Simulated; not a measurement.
Reactions of C2H4AlCl, SMILES `[Cl][Al]1[CH2][CH2]1`.

Calculated with an electronic-structure code (gas phase, PBE0-D4/def2-TZVP geometries, no zero-point term in ΔE). CBS: MP2 limit from def2 TZ/QZ plus the TZ coupled-cluster correction, frozen cores. This one scheme is used for every species. For Br, Ge outer-core shells are correlated without core-valence functions, which leaves a few kJ/mol of doubt a bond. Scalar relativity is left out up to krypton. One conformer a species, not always the lowest.

**Question.** Order these by ΔE at CCSD(T)/CBS, lowest first. (Estimate.)
A. `[Cl][Al]1[CH2][CH2]1` + `N=C[SiH](N)F` → `N=[CH][Al]1[CH2][CH2]1` + `N[SiH](F)Cl`
B. `[Cl][Al]1[CH2][CH2]1` + `[F][Ge]([F])([Br])[Br]` → `[Br][Al]1[CH2][CH2]1` + `[F][Ge]([F])([Cl])[Br]`
C. `[Cl][Al]1[CH2][CH2]1` + `C=N` → `N=[CH][Al]1[CH2][CH2]1` + HCl
D. `[Cl][Al]1[CH2][CH2]1` + `F[CH2][AlH][SiH3]` → `[SiH3][AlH][Al]1[CH2][CH2]1` + `FCCl`

**Answer.** B (+5.4 kJ/mol), A (+58.8 kJ/mol), D (+152.4 kJ/mol), C (+170.3 kJ/mol).

Largest T1 diagnostic: 0.017, for `[SiH3][AlH][Al]1[CH2][CH2]1`.

Wall times of runs on species here (2 to 13 atoms): PBE0-D4/def2-TZVP relaxation (11 runs), 0.65 to 86 s each; PBE0-D4/def2-TZVP vibrational analysis (12 runs), 1.5 s to 3.7 min each. They ran on 2 to 4 threads of various Arm Neoverse and Intel Xeon processors (where recorded). Some hosts were shared, and the program was a development build.
